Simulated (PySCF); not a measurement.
**Relativistic effects on the NMR shieldings of `FCC=[Se]`, C$_{2}$H$_{3}$FSe**

Structure with atom numbers: `[F:1][CH2:2][CH:3]=[Se:4]`. Each H is labelled by its parent atom.

Level of theory for the GIAO shieldings: PBE0/pcJ-1 (dyall-v2z on Se), gas phase, Gaussian nuclear model, structure from PBE0-D3(BJ)/def2-SVP (PySCF integrals, density fitting).

Equivalent atoms are averaged.

Isotropic shieldings, Schrödinger Hamiltonian:
```csv
atoms,σ (ppm)
Se4,-888
F1,404.4
C2,84.9
C3,-97.1
H(C2),25.49
H(C3),19.27
```

**Question.** Give the shieldings of the two-component calculation and the changes.

**Answer.** 
| atoms | place against the nearest atom past Zn | scalar change | spin change | σ, full (ppm) |
| --- | --- | --- | --- | --- |
| Se4 | itself | -145 | +393 | -640 |
| F1 | 3 bonds away | +0.1 | +3.2 | 407.8 |
| C2 | 2 bonds away | -0.1 | -11.5 | 73.3 |
| C3 | bonded | -1.8 | +20.2 | -78.8 |
| H(C2) | 3 bonds away | -0.01 | +5.04 | 30.53 |
| H(C3) | 2 bonds away | -0.09 | -7.40 | 11.78 |

Scalar change: spin-free X2C less non-relativistic. Spin change: spin–orbit X2C less spin-free X2C; at a heavy nucleus it also holds the spin-dependent field terms, which shield all compounds of the element alike (a few ppm at F already). Among H and C the largest spin change is at C3 (bonded): shielded by 20.2 ppm, so its chemical shift falls against a spin-free estimate.

**Question.** How much does spin–orbit coupling lower the total energy, and what happens to the HOMO–LUMO gap?

**Answer.** With screened-nuclear spin–orbit coupling the energy falls by 1.8 eV, nearly all of it in the cores of the heavy atoms; the gap goes from 3.76 to 3.77 eV.

Run times: 3 timed runs behind this (PBE0/pcJ-1 Se:dyall-v2z NMR shielding; inputs of 7 atoms) took 37 s to 2.6 min of wall time each, on one thread of Arm Neoverse N1. The hosts were shared, so the times are rough.
